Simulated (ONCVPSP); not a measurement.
# Configuration tests for Po (Z = 84) (ONCV)

Po (Z = 84), optimised norm-conserving Vanderbilt (ONCV), made with ONCVPSP 4.0.1 (LDA (Perdew-Zunger), scalar-relativistic). Core [Kr] 4d10 4f14, reference 5s2 5p6 5d10 6s2 6p4. Waves: 5s+6s: rc 1.50 bohr, ncon 4, nbas 8, qcut 9.8 1/bohr, 3 projectors, debl 0.5 Ha; 5p+6p: rc 1.20 bohr, ncon 5, nbas 10, qcut 12.7 1/bohr, 2 projectors; 5d: rc 1.18 bohr, ncon 4, nbas 8, qcut 7.5 1/bohr, 2 projectors, debl 1.3 Ha. Local part: polynomial inside 1.10 bohr (lpopt 5, dvloc0 0 Ha). Core correction: none.

In the s channel the program set the typed energies aside and used -6.325, -0.632, 0.250 Ha.

Energies are relative to the spin-unpolarised reference configuration 5s2 5p6 5d10 6s2 6p4; without spin polarisation the order of configurations can differ from experiment.

Question: Give the all-electron excitation energy and the error of the potential for: 5s2 5p6 5d10 6s2 6p3; 5s2 5p6 5d10 6s2 6p2; 5s2 5p6 5d10 6s2 6p1; 5s2 5p6 5d9 6s2 6p4.

Answer:

```csv
valence configuration,charge,ΔE all-electron (eV),error AE − PS (meV)
5s2 5p6 5d10 6s2 6p3,+1,9.433,-3.7
5s2 5p6 5d10 6s2 6p2,+2,26.717,-11
5s2 5p6 5d10 6s2 6p1,+3,52.592,-22
5s2 5p6 5d9 6s2 6p4,+1,39.851,-15
```

Time and hardware: the ONCVPSP run behind this took 6 s on one thread (processor not recorded).
